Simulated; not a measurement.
Correlation energies from several functionals, in hartree. Species: Au33+ [Kr] 4d10; Rf3+ [Rn] 5f14 7s1; Te4+ [Kr] 4d10 5s2. Calculated with a radial shooting solver on a logarithmic mesh with Libxc functionals: non-relativistic Kohn-Sham, PBE, spin-polarised, spherical densities, point nucleus. Every spin shell is full or empty, so the densities are truly spherical. Functionals are evaluated on that one density, not self-consistently.

functional    Au33+     Rf3+     Te4+
PW92        -5.5113  -11.073  -4.7786
PZ          -5.5243  -11.088  -4.7778
Chachiyo    -5.4684  -10.965  -4.7189
PBEsol      -3.2520  -7.4154  -2.9927
PW91        -3.1719  -7.1318  -2.8647
SCAN        -2.8436  -6.7328  -2.6398
B95         -3.8789  -8.3685  -3.2656
Tao-Mo      -2.7929  -6.5494  -2.5598

Time and hardware: 3 timed runs behind this needed 0.18 to 0.35 s of wall time each, on one thread (processor not recorded).
